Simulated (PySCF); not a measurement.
Mg(Me)(SMe) (C2H6MgS), SMILES [CH3][Mg][S]C.

The structure is a stationary point at B3LYP-D3(BJ)/def2-SVP. The structure was generated by enumeration; whether it is a known compound was not checked. The values are those of a single conformer.

Two levels are set side by side: TDDFT-PBE/def2-SVPD (PySCF) and TDDFT-ωB97X/def2-SVPD (PySCF). Vertical, same geometry. The lowest singlet is HOMO→LUMO 99 % with PBE and HOMO→LUMO 75 % with the other functional; states are paired by order. Differences are taken from unrounded values.

| quantity | TDDFT-ωB97X |
|---|---|
| lowest singlet excitation (eV) | 4.75 |
| lowest triplet excitation (TDA) (eV) | 4.66 |
| first bright state (f over 0.05) (eV) | 5.46 |
| its oscillator strength | 0.05 |

What does TDDFT-PBE give, and how far is it from TDDFT-ωB97X? (Estimate from the structure and the level; the computed values follow.)


| quantity | TDDFT-PBE | TDDFT-PBE minus TDDFT-ωB97X |
|---|---|---|
| lowest singlet excitation (eV) | 3.73 | -1.03 |
| lowest triplet excitation (TDA) (eV) | 3.53 | -1.12 |
| first bright state (f over 0.05) (eV) | 4.93 | -0.53 |
| its oscillator strength | 0.32 | 0.26 |

Functionals without exact exchange tend to place singlet excitations lower, as here. Differences between two approximate levels are no errors against the true value.

Rough cost on one machine, each run with all the roots and properties that it gave: TDDFT-ωB97X against TDDFT-PBE about 7 times.
